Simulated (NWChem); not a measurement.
Molecule: CH5F2InO; SMILES of its parts O.[CH3][In]([F])[F]

```xyz
10

In     0.0003     0.2196     0.0990
F      1.5649    -0.8608     0.6915
F     -1.5634    -0.8613     0.6938
C     -0.0013     2.2596    -0.4939
H     -0.9177     2.7438    -0.1334
H      0.0326     2.3026    -1.5909
H      0.8816     2.7615    -0.0778
O     -0.0016    -1.5892    -1.3505
H     -0.7707    -1.9546    -0.8720
H      0.7682    -1.9559    -0.8743
```
Atoms are numbered in this order, from 1.

Program: NWChem. All runs use the structure optimised with PBE0/def2-SVP. No frequency run checked for a minimum. def2 effective core potentials on In; no spin-orbit coupling.

Q: Predict the results for PBE0/def2-SVP (core potentials). Quantities: highest occupied level (eV); orbital gap (eV); dipole (D).

A: 
```json
{
  "highest occupied level (eV)": "-8.86",
  "orbital gap (eV)": "8.03",
  "dipole (D)": "2.73"
}
```
